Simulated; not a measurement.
Results at the PBE0-D4/def2-TZVP geometry: HOMO energy (PBE0/def2-TZVPP) -6.56 eV; size of the dipole moment (PBE/def2-TZVPP) 0.36 D; HOMO energy (B3LYP/def2-TZVPP) -6.35 eV.

Each molecule was computed in one conformer, which needn't be the lowest.

**Question.** Which molecule gave them?
A. `N#Cc1ccccn1`
B. `C=C(C)c1ccccc1`
C. `O=C(O)c1ccco1`
D. `Oc1ccc(O)cc1`

**Answer.** B. The others give `O=C(O)c1ccco1`: -7.20, 2.07, -7.01; `Oc1ccc(O)cc1`: -5.95, 0.00, -5.76; `N#Cc1ccccn1`: -8.19, 5.65, -7.97.

B3LYP here is the variant with VWN-RPA as its local correlation; programs differ in this.

Wall times of runs on species here: PBE0-D4/def2-TZVP vibrational analysis (3 runs), 2.1 to 2.3 min each. They ran on one NVIDIA H100 GPU, with 2 threads of AMD EPYC 7R13. Shared hosts and GPUs; development build.
